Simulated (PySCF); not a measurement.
Run times: darmstadtium in even-tempered 16s13p4d4f

Measured wall times of calculations with PySCF 2.14 in an uncontracted even-tempered set (16 s from 41 bohr⁻², ratio 2.5; 13 p from 54 bohr⁻², ratio 2.5; 4 d from 200 bohr⁻², ratio 2.7; 4 f from 300 bohr⁻², ratio 2.7), with scalar relativity by spin-free X2C-1e, run from one Python driver. Hardware: 1 thread of AMD EPYC 9R45 96-Core Processor on a shared host, 1.3 GiB allowed. The two-electron integrals over 103 functions were computed once and kept in memory (0.19 CPU seconds with the set-up); the times below exclude them. Kohn-Sham runs start from converged Hartree-Fock orbitals.

Launch command (the driver calls PySCF for each step listed in the task file):

```bash
OMP_NUM_THREADS=1 python atomrun3.py TASK.json OUT
```

```
           species                           step  iterations  wall time (s)
Ds⁹⁵⁺ [Ne] 3s2 3p3  UHF with spin-orbit constants           1            3.3
Ds⁹⁵⁺ [Ne] 3s2 3p3                            LDA           4           0.19
Ds⁹⁵⁺ [Ne] 3s2 3p3                            PBE           4           0.27
Ds⁹⁵⁺ [Ne] 3s2 3p3                           PBE0           3           0.57
Ds⁹⁵⁺ [Ne] 3s2 3p3                         r2SCAN           4           0.54
Ds⁹⁵⁺ [Ne] 3s2 3p3                         revPBE           4           0.28
Ds⁹⁵⁺ [Ne] 3s2 3p3                           TPSS           4           0.55
Ds⁹⁵⁺ [Ne] 3s2 3p3             MP2 (13 electrons)                       0.49
Ds⁹⁶⁺ [Ne] 3s2 3p2  UHF with spin-orbit constants           4            3.5
Ds⁹⁶⁺ [Ne] 3s2 3p2                            LDA           4           0.22
Ds⁹⁶⁺ [Ne] 3s2 3p2                            PBE           4           0.31
Ds⁹⁶⁺ [Ne] 3s2 3p2                           PBE0           4           0.74
Ds⁹⁶⁺ [Ne] 3s2 3p2                         r2SCAN           4           0.59
Ds⁹⁶⁺ [Ne] 3s2 3p2                         revPBE           4            0.3
Ds⁹⁶⁺ [Ne] 3s2 3p2                           TPSS           4            0.6
Ds⁹⁶⁺ [Ne] 3s2 3p2             MP2 (12 electrons)                        0.6
Ds⁹⁷⁺ [Ne] 3s2 3p1  UHF with spin-orbit constants           4            3.5
Ds⁹⁷⁺ [Ne] 3s2 3p1                            LDA           4           0.23
Ds⁹⁷⁺ [Ne] 3s2 3p1                            PBE           4           0.31
Ds⁹⁷⁺ [Ne] 3s2 3p1                           PBE0           4           0.78
Ds⁹⁷⁺ [Ne] 3s2 3p1                         r2SCAN           4           0.64
Ds⁹⁷⁺ [Ne] 3s2 3p1                         revPBE           4           0.34
Ds⁹⁷⁺ [Ne] 3s2 3p1                           TPSS           4           0.65
Ds⁹⁷⁺ [Ne] 3s2 3p1             MP2 (11 electrons)                       0.61
```

Peak memory of the process: 0.45 GiB. Times on a shared host vary from run to run.
